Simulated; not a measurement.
Relaxation of Sn(OH)3 (intended: SMILES [OH][Sn]([OH])[OH]; every atom displaced at random, sigma 0.20 A). Method: B3LYP (VWN5)-D3(BJ)/def2-TZVP with def2 ECPs, unrestricted as run.

Input:
```yaml
crystal:
  periodic: [false, false, false]
  atoms:
    - { symbol: Sn, position_ang: [0.3566, 0.647, 0.4088] }
    - { symbol: O, position_ang: [1.8007, 0.1934, -0.9818] }
    - { symbol: H, position_ang: [2.2152, -1.1139, -0.8245] }
    - { symbol: O, position_ang: [-0.1945, -1.1434, 1.309] }
    - { symbol: H, position_ang: [-1.0819, -1.4041, 2.1064] }
    - { symbol: O, position_ang: [-1.3499, 1.2457, -0.3627] }
    - { symbol: H, position_ang: [-1.7462, 1.5753, -1.6551] }
basis:
  gaussian: { orbitals: def2-TZVP }
hamiltonian:
  xc: b3lyp5
  dispersion: d3bj
magnetization:
  spin_polarized: true
  initial_magnetization: 1
relax:
  f_tol: 0.004
  max_steps: 150
  escape_saddle: false
```

Output:

```
[...]
relax step   4: F+E_penalty+E_count = -12022.03582931 eV  Δ(F+E_penalty+E_count) = -9.080e-1 eV  max|allowed force component| = 2.371e0 eV/Å  Δτ_max = 0.0952 Å  (37 SCF iters, accepted)
these checks for a lower state are left out or cut short: starts, cluster_reference, orbital_swaps, neighbouring_geometries, increment
integrals: 0.07 GiB planned
1017 factors; their error is unknown
mean field: 0.87 GiB planned
mean field -12022.04894310 eV, -441.8021498216 hartree, gradient 2.0e-5 eV, S^2 0.754936; 0 other end points of the search recorded, 0 dependent functions left out
the calculation of the forces begins
reference -12022.04918794 eV, -441.8021588193 hartree; 25, 24 occupied and 136, 137 virtual orbitals, 1017 factors
relax step   5: F+E_penalty+E_count = -12022.25268457 eV  Δ(F+E_penalty+E_count) = -2.169e-1 eV  max|allowed force component| = 6.699e-1 eV/Å  Δτ_max = 0.0972 Å  (37 SCF iters, accepted)
these checks for a lower state are left out or cut short: starts, cluster_reference, orbital_swaps, neighbouring_geometries, increment
integrals: 0.07 GiB planned
1017 factors; their error is unknown
mean field: 0.87 GiB planned
mean field -12022.14127085 eV, -441.8055428036 hartree, gradient 1.7e-5 eV, S^2 0.755306; 0 other end points of the search recorded, 0 dependent functions left out
the calculation of the forces begins
reference -12022.14151218 eV, -441.8055516725 hartree; 25, 24 occupied and 136, 137 virtual orbitals, 1017 factors
relax step   6: F+E_penalty+E_count = -12022.34858202 eV  Δ(F+E_penalty+E_count) = -9.590e-2 eV  max|allowed force component| = 2.373e-1 eV/Å  Δτ_max = 0.1498 Å  (42 SCF iters, accepted)
these checks for a lower state are left out or cut short: starts, cluster_reference, orbital_swaps, neighbouring_geometries, increment
integrals: 0.07 GiB planned
1017 factors; their error is unknown
mean field: 0.87 GiB planned
mean field evaluation 64: about -12022.0650 eV, gradient 2.0e0 eV
mean field -12022.15359687 eV, -441.8059957765 hartree, gradient 2.0e-5 eV, S^2 0.755090; 0 other end points of the search recorded, 0 dependent functions left out
the calculation of the forces begins
reference -12022.15383743 eV, -441.8060046171 hartree; 25, 24 occupied and 136, 137 virtual orbitals, 1017 factors
relax step   7: F+E_penalty+E_count = -12022.36124921 eV  Δ(F+E_penalty+E_count) = -1.267e-2 eV  max|allowed force component| = 1.505e-1 eV/Å  Δτ_max = 0.0382 Å  (36 SCF iters, accepted)
these checks for a lower state are left out or cut short: starts, cluster_reference, orbital_swaps, neighbouring_geometries, increment
integrals: 0.07 GiB planned
1017 factors; their error is unknown
mean field: 0.87 GiB planned
mean field -12022.15293200 eV, -441.8059713429 hartree, gradient 1.9e-5 eV, S^2 0.755239; 0 other end points of the search recorded, 0 dependent functions left out
the calculation of the forces begins
reference -12022.15317269 eV, -441.8059801882 hartree; 25, 24 occupied and 136, 137 virtual orbitals, 1017 factors
relax step   8: F+E_penalty+E_count = -12022.36069701 eV  Δ(F+E_penalty+E_count) = +5.522e-4 eV  max|allowed force component| = 4.854e-1 eV/Å  Δτ_max = 0.0724 Å  (35 SCF iters, rejected (line search))
these checks for a lower state are left out or cut short: starts, cluster_reference, orbital_swaps, neighbouring_geometries, increment
integrals: 0.07 GiB planned
1017 factors; their error is unknown
mean field: 0.87 GiB planned
mean field -12022.15800931 eV, -441.8061579306 hartree, gradient 2.6e-5 eV, S^2 0.755079; 0 other end points of the search recorded, 0 dependent functions left out
the calculation of the forces begins
reference -12022.15824978 eV, -441.8061667680 hartree; 25, 24 occupied and 136, 137 virtual orbitals, 1017 factors
relax step   9: F+E_penalty+E_count = -12022.36556440 eV  Δ(F+E_penalty+E_count) = -4.315e-3 eV  max|allowed force component| = 4.059e-2 eV/Å  Δτ_max = 0.0353 Å  (36 SCF iters, accepted)
these checks for a lower state are left out or cut short: starts, cluster_reference, orbital_swaps, neighbouring_geometries, increment
integrals: 0.07 GiB planned
1017 factors; their error is unknown
mean field: 0.87 GiB planned
mean field -12022.15954490 eV, -441.8062143626 hartree, gradient 1.6e-5 eV, S^2 0.755100; 0 other end points of the search recorded, 0 dependent functions left out
the calculation of the forces begins
reference -12022.15978529 eV, -441.8062231967 hartree; 25, 24 occupied and 136, 137 virtual orbitals, 1017 factors
relax step  10: F+E_penalty+E_count = -12022.36716197 eV  Δ(F+E_penalty+E_count) = -1.598e-3 eV  max|allowed force component| = 5.087e-3 eV/Å  Δτ_max = 0.0450 Å  (35 SCF iters, accepted)
these checks for a lower state are left out or cut short: starts, cluster_reference, orbital_swaps, neighbouring_geometries, increment
integrals: 0.07 GiB planned
1017 factors; their error is unknown
mean field: 0.87 GiB planned
mean field evaluation 96: about -12022.1597 eV, gradient 3.8e-3 eV
mean field -12022.15972245 eV, -441.8062208876 hartree, gradient 2.3e-5 eV, S^2 0.755100; 0 other end points of the search recorded, 0 dependent functions left out
the calculation of the forces begins
reference -12022.15996289 eV, -441.8062297234 hartree; 25, 24 occupied and 136, 137 virtual orbitals, 1017 factors
relax step  11: F+E_penalty+E_count = -12022.36733176 eV  Δ(F+E_penalty+E_count) = -1.698e-4 eV  max|allowed force component| = 1.461e-3 eV/Å  Δτ_max = 0.0172 Å  (36 SCF iters, accepted)
these checks for a lower state are left out or cut short: starts, cluster_reference, orbital_swaps, neighbouring_geometries, increment
integrals: 0.07 GiB planned
1017 factors; their error is unknown
mean field: 0.87 GiB planned
mean field -12022.15972251 eV, -441.8062208897 hartree, gradient 2.2e-5 eV, S^2 0.755100; 0 other end points of the search recorded, 0 dependent functions left out
the calculation of the forces begins
reference -12022.15996299 eV, -441.8062297272 hartree; 25, 24 occupied and 136, 137 virtual orbitals, 1017 factors
relax step  12: F+E_penalty+E_count = -12022.36737305 eV  Δ(F+E_penalty+E_count) = -4.129e-5 eV  max|allowed force component| = 2.250e-2 eV/Å  Δτ_max = 0.0179 Å  (37 SCF iters, accepted)
these checks for a lower state are left out or cut short: starts, cluster_reference, orbital_swaps, neighbouring_geometries, increment
integrals: 0.07 GiB planned
1017 factors; their error is unknown
mean field: 0.87 GiB planned
mean field -12022.15977370 eV, -441.8062227708 hartree, gradient 2.1e-5 eV, S^2 0.755093; 0 other end points of the search recorded, 0 dependent functions left out
the calculation of the forces begins
reference -12022.16001419 eV, -441.8062316086 hartree; 25, 24 occupied and 136, 137 virtual orbitals, 1017 factors
relax step  13: F+E_penalty+E_count = -12022.36737751 eV  Δ(F+E_penalty+E_count) = -4.454e-6 eV  max|allowed force component| = 8.459e-3 eV/Å  Δτ_max = 0.0024 Å  (36 SCF iters, accepted)
these checks for a lower state are left out or cut short: starts, cluster_reference, orbital_swaps, neighbouring_geometries, increment
integrals: 0.07 GiB planned
1017 factors; their error is unknown
mean field: 0.87 GiB planned
mean field -12022.15973923 eV, -441.8062215042 hartree, gradient 1.8e-5 eV, S^2 0.755097; 0 other end points of the search recorded, 0 dependent functions left out
the calculation of the forces begins
reference -12022.15997968 eV, -441.8062303406 hartree; 25, 24 occupied and 136, 137 virtual orbitals, 1017 factors
relax step  14: F+E_penalty+E_count = -12022.36738472 eV  Δ(F+E_penalty+E_count) = -7.210e-6 eV  max|allowed force component| = 1.933e-3 eV/Å  Δτ_max = 0.0021 Å  (28 SCF iters, accepted)
integrals: 0.07 GiB planned
1017 factors; their error is unknown
mean field: 0.87 GiB planned
mean field evaluation 128: about -12022.0913 eV, gradient 8.1e-2 eV
mean field -12022.15973923 eV, -441.8062215042 hartree, gradient 2.1e-5 eV, S^2 0.755097; 1 other end points of the search recorded, 0 dependent functions left out
the calculation of the forces begins
reference -12022.15997968 eV, -441.8062303406 hartree; 25, 24 occupied and 136, 137 virtual orbitals, 1017 factors
Total energy: -12022.36762517 eV, -441.8138611715 hartree
Atom 0 at     0.283141     0.534274     0.429235 Å, force    -0.000768    -0.000699    -0.001933 eV/Å
Atom 1 at     1.504348    -0.019047    -1.045594 Å, force    -0.000138     0.000239     0.001005 eV/Å
Atom 2 at     2.083068    -0.750909    -0.795813 Å, force     0.000570    -0.000171    -0.000095 eV/Å
Atom 3 at    -0.134475    -1.138665     1.429072 Å, force     0.000917     0.000432    -0.000541 eV/Å
Atom 4 at    -1.037190    -1.153364     1.772252 Å, force    -0.000853     0.000376     0.000063 eV/Å
Atom 5 at    -1.420059     1.062701    -0.461183 Å, force    -0.000157     0.000133     0.001351 eV/Å
Atom 6 at    -1.278833     1.465012    -1.327869 Å, force     0.000428    -0.000310     0.000150 eV/Å
Dipole moment:     0.107782     0.204109     0.165286 e Å
```

Vibrations at the relaxed geometry, end of the output:

```
the calculation of the forces begins
reference -12022.15984407 eV, -441.8062253570 hartree; 25, 24 occupied and 136, 137 virtual orbitals, 1017 factors
Total energy: -12022.36761179 eV, -441.8138606799 hartree
Atom 0 at     0.283141     0.534273     0.429235 Å, force    -0.000797    -0.000442    -0.001884 eV/Å
Atom 1 at     1.504348    -0.019047    -1.045594 Å, force    -0.000109     0.000063     0.001051 eV/Å
Atom 2 at     2.083068    -0.750909    -0.795813 Å, force     0.000565    -0.000162    -0.000072 eV/Å
Atom 3 at    -0.134475    -1.138665     1.429072 Å, force     0.000969     0.000341    -0.000698 eV/Å
Atom 4 at    -1.037190    -1.153364     1.772252 Å, force    -0.000839     0.000398     0.000061 eV/Å
Atom 5 at    -1.420059     1.062701    -0.461183 Å, force    -0.000212     0.000135     0.001400 eV/Å
Atom 6 at    -1.278833     1.465012    -1.327868 Å, force     0.000422    -0.000333     0.000141 eV/Å
Dipole moment:     0.107783     0.204108     0.165286 e Å
Vibrations: 86.48 86.83 128.90 186.00 214.49 214.83 556.76 566.90 566.98 797.90 812.16 812.44 3793.48 3793.73 3795.51 cm⁻¹, zero-point energy 1.017500 eV
```

Outcome: the intended bonds are there; minimum. Spin–orbit coupling is left out, which matters for heavy atoms. <S²> = 0.76. Bonds are judged by distance (1.2 times the sum of covalent radii, 1.32 for bridging hydrogen, 1.5 where pieces are held stiffly; atoms across a flat four-ring of two O, N, S or halogen bridges, and doubly bridged s-block atoms, are not joined).
